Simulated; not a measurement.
Problem. Pa51+, 40 electrons, occupied as [Kr] 4d4 (the NIST ground configuration). All-electron calculation, Dirac Kohn-Sham, BLYP, spin-unpolarised, spherical densities, finite nucleus; open shells fill j = l - 1/2 first; Fermi nuclear charge, rms radius 5.6995 fm. Program: a radial shooting solver on a logarithmic mesh with Libxc functionals. Some entries of the table are withheld. Estimate them.

| orbital | occ. | eigenvalue (eV) | <r^2> (bohr^2) |
|---|---|---|---|
| 1s1/2 | 2 | -115265.1 | 0.0002703 |
| 2s1/2 | 2 | -23575.08 | 0.003983 |
| 2p1/2 | 2 | (1) | (2) |
| 2p3/2 | 4 | (3) | (4) |
| 3s1/2 | 2 | -7813.133 | 0.02524 |
| 3p1/2 | 2 | -7484.061 | 0.02263 |
| 3p3/2 | 4 | -6628.671 | 0.02837 |
| 3d3/2 | 4 | -6110.344 | (5) |
| 3d5/2 | 6 | -5934.401 | (6) |
| 4s1/2 | 2 | -3586.113 | 0.1016 |
| 4p1/2 | 2 | -3439.137 | 0.09918 |
| 4p3/2 | 4 | -3161.433 | 0.1170 |
| 4d3/2 | 4 | -2934.069 | 0.1090 |
| 4d5/2 | 0 | -2877.084 | 0.1138 |
| 5s1/2 | 0 | (7) | 0.3016 |
| 5p1/2 | 0 | -1977.525 | 0.3038 |
| 5p3/2 | 0 | -1859.646 | 0.3464 |

Solution. 
(1) 2p1/2 eigenvalue (eV): -22842.29
(2) 2p1/2 <r^2> (bohr^2): 0.002748
(3) 2p3/2 eigenvalue (eV): -19213.84
(4) 2p3/2 <r^2> (bohr^2): 0.003910
(5) 3d3/2 <r^2> (bohr^2): 0.02122
(6) 3d5/2 <r^2> (bohr^2): 0.02272
(7) 5s1/2 eigenvalue (eV): -2048.242

Time and hardware: the calculation behind this took 0.11 s of wall time on one thread (processor not recorded).
